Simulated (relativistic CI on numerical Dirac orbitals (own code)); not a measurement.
Inner-shell lines of Cm LXXXI

Calculated at this level of theory: Dirac-Coulomb-Breit CI, orbitals from a KLI potential per configuration, model QED (radiative potential, 1s self-energy scaled to tabulated hydrogen-like ionisation energies), unscaled Slater integrals (own radial code, finite nucleus).

CI space (outside the closed core 1s2 2s2): 2p6.3s2.3p4, 2p5.3s2.3p4.3d, 2p5.3s2.3p4.4s, 2p5.3s2.3p4.4d, 2p5.3s.3p5.3d, 2p5.3s.3p5.4d, 2p5.3s.3p5.4s. Levels of other configurations are missing.

The table holds the strongest lines. The upper levels have an inner-shell vacancy. Auger decay, open to those above the ionisation limit, is not computed, and radiative decays to configurations outside the model are missing too. Absolute energies can be off by a few tenths of a per cent, so close lines can change order. LS names give the leading component, which can be well under half, for lower levels too. Brackets number the levels in order of energy.

```tsv
E (eV)	Upper	Lower	A (s⁻¹)	gA (s⁻¹)
15734.7	2p5.3s2.3p4.3d 3D°_3 [32]	2p6.3s2.3p4 3P_2 [1]	2.52e+15	1.76e+16
15757.2	2p5.3s2.3p4.3d 1F°_3 [103]	2p6.3s2.3p4 1D_2 [4]	3.99e+15	2.79e+16
15760.6	2p5.3s2.3p4.3d 3D°_2 [96]	2p6.3s2.3p4 3P_1 [3]	5.06e+15	2.53e+16
15761.9	2p5.3s2.3p4.3d 3D°_3 [38]	2p6.3s2.3p4 3P_2 [1]	2.77e+15	1.94e+16
15767.4	2p5.3s2.3p4.3d 1P°_1 [43]	2p6.3s2.3p4 1S_0 [2]	7.04e+15	2.11e+16
15775.3	2p5.3s2.3p4.3d 3P°_2 [40]	2p6.3s2.3p4 3P_2 [1]	6.71e+15	3.35e+16
15777.9	2p5.3s2.3p4.3d 1D°_2 [108]	2p6.3s2.3p4 1D_2 [4]	3.61e+15	1.80e+16
15779.9	2p5.3s2.3p4.3d 3S°_1 [41]	2p6.3s2.3p4 3P_2 [1]	6.81e+15	2.04e+16
15782.2	2p5.3s2.3p4.3d 3D°_2 [110]	2p6.3s2.3p4 1D_2 [4]	1.75e+15	8.76e+15
15782.3	2p5.3s2.3p4.3d 3S°_1 [105]	2p6.3s2.3p4 3P_1 [3]	6.70e+15	2.01e+16
15789.9	2p5.3s2.3p4.3d 3D°_1 [169]	2p6.3s2.3p4 3P_0 [5]	7.76e+15	2.33e+16
15791.5	2p5.3s2.3p4.3d 1P°_1 [115]	2p6.3s2.3p4 1D_2 [4]	5.64e+15	1.69e+16
15801.1	2p5.3s2.3p4.3d 3F°_3 [119]	2p6.3s2.3p4 1D_2 [4]	3.21e+15	2.25e+16
15806.9	2p5.3s2.3p4.3d 3D°_3 [44]	2p6.3s2.3p4 3P_2 [1]	1.77e+15	1.24e+16
15809.2	2p5.3s2.3p4.3d 3P°_2 [116]	2p6.3s2.3p4 3P_1 [3]	1.41e+15	7.05e+15
20238.7	2p5.3s2.3p4.3d 3G°_3 [299]	2p6.3s2.3p4 1D_2 [4]	3.57e+15	2.50e+16
20238.8	2p5.3s2.3p4.3d 3D°_1 [297]	2p6.3s2.3p4 3P_1 [3]	2.82e+15	8.45e+15
20239.0	2p5.3s2.3p4.3d 3P°_2 [207]	2p6.3s2.3p4 3P_2 [1]	3.64e+15	1.82e+16
20239.8	2p5.3s2.3p4.3d 3P°_1 [208]	2p6.3s2.3p4 3P_2 [1]	4.10e+15	1.23e+16
20244.3	2p5.3s2.3p4.3d 3D°_3 [209]	2p6.3s2.3p4 3P_2 [1]	4.49e+15	3.14e+16
20245.0	2p5.3s2.3p4.3d 3D°_1 [211]	2p6.3s2.3p4 1S_0 [2]	4.23e+15	1.27e+16
20245.5	2p5.3s2.3p4.3d 3D°_2 [298]	2p6.3s2.3p4 3P_1 [3]	2.77e+15	1.38e+16
20265.1	2p5.3s2.3p4.3d 3P°_1 [300]	2p6.3s2.3p4 1D_2 [4]	3.16e+15	9.49e+15
20266.8	2p5.3s2.3p4.3d 3P°_2 [301]	2p6.3s2.3p4 1D_2 [4]	2.95e+15	1.48e+16
20272.9	2p5.3s2.3p4.3d 3D°_1 [471]	2p6.3s2.3p4 3P_0 [5]	4.58e+15	1.37e+16
20279.4	2p5.3s2.3p4.3d 3P°_2 [301]	2p6.3s2.3p4 3P_1 [3]	1.46e+15	7.31e+15
20431.2	2p5.3s2.3p4.4d 3D°_3 [241]	2p6.3s2.3p4 3P_2 [1]	1.91e+15	1.34e+16
20436.5	2p5.3s2.3p4.4d 3P°_2 [242]	2p6.3s2.3p4 3P_2 [1]	2.68e+15	1.34e+16
20439.3	2p5.3s2.3p4.4d 3P°_1 [243]	2p6.3s2.3p4 3P_2 [1]	3.18e+15	9.54e+15
20442.8	2p5.3s2.3p4.4d 1P°_1 [247]	2p6.3s2.3p4 1S_0 [2]	2.48e+15	7.43e+15
20453.6	2p5.3s2.3p4.4d 3D°_2 [340]	2p6.3s2.3p4 3P_1 [3]	1.49e+15	7.45e+15
20491.9	2p5.3s2.3p4.4d 1F°_3 [365]	2p6.3s2.3p4 1D_2 [4]	1.67e+15	1.17e+16
20493.0	2p5.3s2.3p4.4d 1D°_2 [366]	2p6.3s2.3p4 1D_2 [4]	1.86e+15	9.30e+15
20501.3	2p5.3s2.3p4.4d 3D°_1 [480]	2p6.3s2.3p4 3P_0 [5]	3.21e+15	9.64e+15
20502.9	2p5.3s2.3p4.4d 3D°_3 [254]	2p6.3s2.3p4 3P_2 [1]	1.19e+15	8.32e+15
```

Run time: the run behind this took 2.3 s of wall time on one thread (processor not recorded).
